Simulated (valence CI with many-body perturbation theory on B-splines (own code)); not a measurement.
# Hyperfine factors and g values of Og¹³⁺

Method: configuration interaction combined with many-body perturbation theory (CI+MBPT): five valence electrons over a frozen Dirac-Fock core [Rn] 5f14, a basis of 7 s, 7 p, 8 d, 6 f, 4 g, 1 h functions for each j, with the one-electron correlation potential Σ1 (screened to all orders), the two-electron term Σ2, the three-electron term Σ3, Breit, model QED; selected single and double excitations, second order for the rest, scaled by the run's own slope (own B-spline code, finite nucleus).

No measured spectrum was set against this ion. As an estimate, terms of the open shell hold to 2 to 4 % of their energy, and close levels can change places. Among the levels kept, up to 1300 cm⁻¹ of a level comes from second order outside the variational space, and about a tenth of that is noise between levels of different J, which matters for small intervals. Excitations out of the core, of the other parity, are not computed and may begin above about 49.9 eV (a cautious bound); beyond it only levels of the ground parity were kept, without lifetimes. The start configuration was taken from a lighter ion of the sequence.

A/g_I is the dipole constant over the nuclear g factor μ/I (μ in nuclear magnetons, uniformly magnetised nucleus), B/Q the quadrupole constant per barn. Both hold the static response of the core; the bare values leave it out. Large factors of s and p1/2 electrons are usually good to 5 to 10 %; those of open d and f shells near neutrality can be off by tens of per cent, and small factors of p3/2, d and f electrons come from cancelling terms and can be off by a factor of two or in sign, in half-filled shells by more. B is blank for J = 1/2, where it vanishes, and for nearly pure S terms. Energies count from the lowest level.

Levels are named by their leading jj configuration (3d3/2^4 stands for four electrons in 3d with j = 3/2), which in mixed levels can hold well under half, so a name can repeat and another be missing. Letters in brackets count levels of one name in rising energy.

```csv
Level,E (cm⁻¹),g,A/g_I (MHz),A/g_I bare,B/Q (MHz/b),B/Q bare
(6d3/2^4 6d5/2) J=5/2,0.0,1.313,-3070,2650,6560,4650
(6d3/2^3 6d5/2^2) J=5/2 [a],54315,1.346,-3040,1110,2290,1400
(6d3/2^3 6d5/2^2) J=7/2 [a],68630,1.175,48.5,3110,8770,7520
(6d3/2^3 6d5/2^2) J=3/2 [a],70122,1.175,-429,4790,6320,5320
(6d3/2^3 6d5/2^2) J=11/2,72764,1.113,691,4410,-1630,-2530
(6d3/2^3 6d5/2^2) J=9/2,76952,1.144,220,3820,8090,6700
(6d3/2^3 6d5/2^2) J=5/2 [b],79462,1.138,-154,3670,-341,-12.2
(6d3/2^3 6d5/2^2) J=1/2,82223,1.776,254,6750,,
(6d3/2^3 6d5/2^2) J=7/2 [b],85832,1.072,962,4660,-9370,-8120
(6d3/2^3 6d5/2^2) J=3/2 [b],103180,0.795,5230,7450,-8530,-7310
(6d3/2^2 6d5/2^3) J=5/2 [a],122590,1.313,-1720,811,286,131
(6d3/2^2 6d5/2^3) J=7/2 [a],132320,1.220,-792,2690,241,273
(6d3/2^2 6d5/2^3) J=11/2,135480,1.095,1340,4350,-23.2,-98.0
(6d3/2^2 6d5/2^3) J=9/2 [a],136440,1.150,818,4030,-729,-599
(6d3/2^2 6d5/2^3) J=1/2 [a],138460,0.494,11800,14900,,
(6d3/2^2 6d5/2^3) J=3/2 [a],142320,1.169,460,4070,21.1,-168
(6d3/2^2 6d5/2^3) J=5/2 [b],142940,1.010,2220,4950,-1170,-828
(6d3/2^2 6d5/2^3) J=13/2,143220,1.076,1480,4670,-106,-144
(6d3/2^2 6d5/2^3) J=9/2 [b],151910,1.113,1010,4240,426,441
(6d3/2^2 6d5/2^3) J=7/2 [b],152380,0.996,2540,5720,185,283
(6d3/2^2 6d5/2^3) J=5/2 [c],154100,1.054,2510,5410,842,579
(6d3/2^2 6d5/2^3) J=3/2 [b],155450,0.866,4150,6720,722,643
(6d3/2^2 6d5/2^3) J=1/2 [b],160990,1.779,-6770,-616,,
(6d3/2^2 6d5/2^3) J=7/2 [c],162680,1.042,1820,5190,-971,-848
(6d3/2^2 6d5/2^3) J=9/2 [c],172500,1.107,1350,4520,1780,1880
(6d3/2^4 7s) J=1/2,184690,2.390,648000,610000,,
(6d3/2^2 6d5/2^3) J=3/2 [c],186410,1.189,-1880,1850,-1680,-1340
(6d3/2^2 6d5/2^3) J=5/2 [d],190980,1.212,-385,3660,1120,1280
(6d3/2 6d5/2^4) J=5/2 [a],203480,1.217,536,2110,-2160,-1470
(6d3/2 6d5/2^4) J=7/2 [a],213200,1.189,3.07,3410,-9590,-8270
(6d3/2 6d5/2^4) J=3/2 [a],215080,1.003,4260,5400,-6830,-5890
(6d3/2 6d5/2^4) J=11/2,217690,1.077,1670,4570,1540,2450
(6d3/2 6d5/2^4) J=9/2,223370,1.119,1700,4580,-9200,-7790
(6d3/2 6d5/2^4) J=5/2 [b],228080,1.119,1030,4160,1100,802
(6d3/2 6d5/2^4) J=7/2 [b],230590,1.016,3020,5380,10700,9170
(6d3/2 6d5/2^4) J=1/2,237850,1.285,6850,3120,,
(6d3/2^3 6d5/2 7s) J=3/2 [a],238420,1.757,196000,184000,2050,1440
(6d3/2^3 6d5/2 7s) J=1/2,255430,1.214,-175000,-164000,,
(6d3/2^3 6d5/2 7s) J=5/2 [a],255450,1.414,98400,95000,8360,6890
(6d3/2 6d5/2^4) J=3/2 [b],257230,0.865,4750,8130,10100,8950
```

Timing: the calculation behind this needed 25 min on one thread of Intel Xeon at 2.3 GHz. The host was shared with other jobs, which can slow a run.
